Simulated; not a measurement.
All-electron atom: Tb4+ in [Xe] 4f7. Calculated with a radial shooting solver on a logarithmic mesh with Libxc functionals: scalar-relativistic Kohn-Sham, BLYP, spin-polarised, spherical densities, point nucleus; open shells are filled with parallel spins first (spin-orbit coupling, left out, can overturn this in heavy ions).

Local quantities along the radius. ELF = 1/(1 + alpha^2) is the electron localisation function; alpha = (tau - tau_W)/tau_unif compares the Pauli kinetic energy density with that of the uniform gas (summed over spins); -r V(r) is the screened charge that the Kohn-Sham potential of spin up presents (atomic units); s = |grad rho|/(2 (3 pi^2)^(1/3) rho^(4/3)) is the reduced gradient; 4 pi r^2 rho is in e/bohr. tau is taken from the large components.

r (bohr),ELF,alpha,-r V(r),s,4 pi r^2 rho
0.0008839,0.999,0.02364,64.73,0.9087,3.604
0.00117,0.999,0.02417,64.62,0.7860,5.682
0.001535,0.999,0.02531,64.48,0.6976,8.742
0.002031,0.999,0.02739,64.29,0.6321,13.41
0.002688,0.999,0.03083,64.04,0.5880,20.14
0.003528,0.999,0.03622,63.72,0.5628,29.12
0.004668,0.998,0.04538,63.29,0.5534,41.07
0.006127,0.996,0.06071,62.75,0.5601,54.82
0.008106,0.992,0.08984,62.04,0.5840,69.46
0.01064,0.979,0.1466,61.16,0.6244,81.15
0.01408,0.930,0.2746,60.02,0.6798,86.87
0.01863,0.756,0.5676,58.59,0.7231,84.51
0.02445,0.456,1.092,56.88,0.6762,78.39
0.03235,0.328,1.433,54.73,0.4671,78.34
0.04246,0.479,1.043,52.25,0.2937,91.86
0.05618,0.706,0.6455,49.25,0.3130,111.3
0.07375,0.720,0.6233,45.84,0.4302,113.8
0.09758,0.466,1.071,41.85,0.4875,95.59
0.1291,0.358,1.339,37.45,0.2875,87.79
0.1695,0.634,0.7605,32.97,0.2361,100.9
0.2242,0.730,0.6080,28.19,0.4407,91.65
0.2943,0.362,1.328,23.57,0.5998,55.21
0.3894,0.332,1.417,19.01,0.1980,44.68
0.5111,0.714,0.6331,14.92,0.2663,52.03
0.6763,0.633,0.7620,11.26,0.5275,37.45
0.8948,0.345,1.377,8.549,0.6156,19.06
1.175,0.478,1.045,6.763,0.5183,12.19
1.554,0.692,0.6677,5.583,0.8027,7.152
2.04,0.551,0.9035,4.903,1.575,2.458
2.699,0.139,2.494,4.590,3.778,0.3843
3.543,0.006,13.10,4.452,11.77,0.02540
4.687,0.000,176.6,4.170,56.78,0.0004359

On this mesh the ELF has minima near r = 0.032, 0.11, 0.34, 0.89 bohr, which separate the shells, and maxima near 0.064 (0.74), 0.22 (0.73), 0.59 (0.72), 1.6 (0.69).

Self-consistent cycle (total energy in hartree, residual of the potential): 1: -11689.90937, 2e+01; 2: -11703.27590, 8e+00; 3: -11706.84841, 8e-01; 4: -11706.79066, 1e+00; 5: -11706.94886, 7e-02; 6: -11706.95396, 3e-03; 7: -11706.95394, 2e-03; 8: -11706.95395, 8e-04; 9: -11706.95395, 3e-04; 10: -11706.95395, 9e-05; 11: -11706.95395, 1e-05; 12: -11706.95395, 3e-07; 13: -11706.95395, 2e-08; 14: -11706.95395, 7e-10.

Time and hardware: the calculation behind this needed 0.4 s on one thread of Intel Xeon Platinum 8259CL. The host was shared with other jobs.
